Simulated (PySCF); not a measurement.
This PySCF input asks for the NMR shieldings of SMILES C=C1C[BH][Ge@@H]([CH3])[CH2]1, C₅H₁₁BGe; the geometry comes from GFN2-xTB.

```python
import basis_set_exchange as bse
import numpy as np
from pyscf import gto, dft
from pyscf.prop import nmr

atoms = """
C    -1.800775    1.424958   -0.680286
C    -1.260830    0.419496   -0.011062
C    -1.457462   -1.022207   -0.415856
B    -0.099401   -1.803122   -0.408283
Ge    1.164426   -0.662046    0.688146
C     2.548021    0.363218   -0.302846
C    -0.328113    0.591783    1.145489
H    -1.633336    2.451159   -0.398441
H    -2.445194    1.264953   -1.529806
H    -2.052352   -1.095342   -1.328501
H    -2.061267   -1.505809    0.367275
H     0.032787   -2.832510   -0.940085
H     1.835853   -1.174265    1.953596
H     3.345226   -0.284791   -0.653766
H     2.982830    1.134195    0.325757
H     2.091167    0.840841   -1.165132
H    -0.050685    1.635394    1.278381
H    -0.819653    0.260415    2.063765
"""
names = dict.fromkeys(["C", "B", "Ge", "H"], "pcSseg-1")
basis = {el: gto.basis.parse(bse.get_basis(n, elements=[el], fmt="nwchem")) for el, n in names.items()}
mol = gto.M(atom=atoms, basis=basis, charge=0, verbose=0)
mf = dft.RKS(mol, xc="PBE0")
mf.grids.level = 2
mf.grids.alignment = dft.numint.BLKSIZE   # the property module wants whole blocks of grid points
mf.conv_tol = 1e-9
mf.kernel()

calc = nmr.RKS(mf)   # GIAO
C = mf.mo_coeff
Co = C[:, mf.mo_occ > 0]
resp = mf.gen_response(singlet=True, hermi=2)
def vind(x):   # induced exchange potential for any number of trial vectors
    d = np.einsum("pi,xij,qj->xpq", C, 2 * x.reshape(-1, C.shape[1], Co.shape[1]), Co, optimize=True)
    return np.einsum("xpq,pi,qj->xij", resp(d - d.transpose(0, 2, 1)), C, Co, optimize=True).ravel()
mo1, _ = nmr.rhf.solve_mo1(calc, with_cphf=vind)
sigma = calc.kernel(mo1)
for i, s in enumerate(sigma):   # ppm
    w = np.linalg.eigvalsh((s + s.T) / 2)
    print("%2d %-2s iso %8.1f  s11 %8.1f  s22 %8.1f  s33 %8.1f" % (i, mol.atom_pure_symbol(i), w.mean(), *w))
```

Task: Give the expected output.

Result: 
```
 0 C  iso     73.7  s11    -25.4  s22    100.9  s33    145.6
 1 C  iso     28.0  s11    -87.2  s22     29.3  s33    141.9
 2 C  iso    129.5  s11    110.1  s22    127.8  s33    150.6
 3 B  iso    -16.8  s11   -127.9  s22    -48.9  s33    126.3
 4 Ge iso   1478.6  s11   1380.3  s22   1448.2  s33   1607.2
 5 C  iso    193.4  s11    183.6  s22    194.7  s33    201.7
 6 C  iso    159.5  s11    142.9  s22    152.5  s33    183.1
 7 H  iso     26.6  s11     23.5  s22     24.7  s33     31.5
 8 H  iso     26.6  s11     23.7  s22     24.9  s33     31.3
 9 H  iso     28.1  s11     24.1  s22     28.2  s33     32.1
10 H  iso     29.5  s11     24.4  s22     27.8  s33     36.2
11 H  iso     21.2  s11     11.1  s22     25.7  s33     26.6
12 H  iso     27.2  s11     20.7  s22     22.2  s33     38.8
13 H  iso     31.6  s11     25.6  s22     28.2  s33     40.9
14 H  iso     31.4  s11     26.1  s22     28.5  s33     39.5
15 H  iso     31.5  s11     25.6  s22     30.2  s33     38.8
16 H  iso     29.7  s11     25.9  s22     28.6  s33     34.6
17 H  iso     29.7  s11     24.7  s22     27.8  s33     36.6
```

These numbers come from an equivalent density-fitted implementation of the same equations, which agrees with the script to about 0.01 ppm for H and up to a few tenths of a ppm for heavy atoms, so last digits may differ.

Relativistic effects, spin–orbit coupling among them, are left out; they matter for Ge and for the light atoms bonded to it.

Size and cost of the density-fitted run: 198 basis functions, 45 s wall time on 1 thread of an Arm Neoverse V1, shared host; peak memory 0.88 GiB.
